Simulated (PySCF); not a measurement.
**Electronic structure of Fm⁵⁸⁺ (fermium, charge +58) at the UHF level**

Configuration: [Kr] 4d6, high-spin 5D determinant. Calculation: PySCF 2.14, in an even-tempered Gaussian basis (18 s from 8.9 bohr⁻², ratio 2.5; 14 p from 12 bohr⁻², ratio 2.5; 8 d from 12 bohr⁻², ratio 2.5; 4 f from 51 bohr⁻², ratio 2.7; 3 g from 76 bohr⁻², ratio 2.7); the spin-free X2C one-electron Hamiltonian (Gaussian nucleus).

```json
{"Total energy": "-32121.503708 hartree", "One-electron energy": "-37815.8443 hartree", "Hartree (Coulomb) energy": "6124.1305 hartree", "Exchange energy": "-429.7899 hartree", "⟨S²⟩": "6.0001", "⟨L²⟩": "6.001", "Sum of ⟨r⟩": "6.540 bohr", "Sum of ⟨r²⟩": "1.580 bohr²", "Traceless quadrupole moment −½Σ⟨3z² − r²⟩ along its main axis": "0.0252 e·bohr²"}
```

| shell | electrons | mean orbital energy (hartree) | spread (hartree) | rms radius, mean of both spins (bohr) |
| --- | --- | --- | --- | --- |
| 1s α | 1 | -5368.71266 | 0 | 0.0133 |
| 1s β | 1 | -5368.70023 | 0 | 0.0133 |
| 2s α | 1 | -1139.67069 | 0 | 0.0542 |
| 2s β | 1 | -1139.18891 | 0 | 0.0542 |
| 2p α | 3 | -948.60316 | 0.13248 | 0.0524 |
| 2p β | 3 | -948.06488 | 0.02960 | 0.0524 |
| 3s α | 1 | -383.06982 | 0 | 0.138 |
| 3s β | 1 | -382.84449 | 0 | 0.138 |
| 3p α | 3 | -329.81565 | 0.20695 | 0.144 |
| 3p β | 3 | -329.54992 | 0.13547 | 0.144 |
| 3d α | 5 | -286.32978 | 0.24413 | 0.132 |
| 3d β | 5 | -285.78853 | 0.34866 | 0.132 |
| 4s α | 1 | -175.91728 | 0 | 0.278 |
| 4s β | 1 | -174.60647 | 0 | 0.278 |
| 4p α | 3 | -156.33255 | 0.27388 | 0.298 |
| 4p β | 3 | -154.81582 | 0.18191 | 0.298 |
| 4d α | 5 | -138.84840 | 0.33975 | 0.298 |
| 4d β | 1 | -138.07319 | 0 | 0.298 |

Spin-orbit coupling is strong in this species (close to jj coupling), so the high-spin LS determinant is a model state, not a physical level.

Densities and radii are taken from the X2C orbitals without a picture-change correction, which distorts them close to the nucleus.

Spin-orbit constants ζ (cm⁻¹) from the X2C one-electron operator on these orbitals: bare nucleus, nucleus screened by l(l+1)(2l+1)/3 electrons, and screened by the Breit-Pauli mean field of the electrons.

```csv
shell,bare,screened nucleus,mean field
2p,26830000,26290000,26160000
3p,6578000,6446000,6417000
3d,964600,868100,849600
4p,2174000,2131000,2122000
4d,314200,282800,277600
```

To first order the Landé constant is A = -69390 cm⁻¹, so the lowest level has J = 4 and lies 34.4 eV below the centre of the term. This holds in LS coupling only, and this species is close to jj coupling.
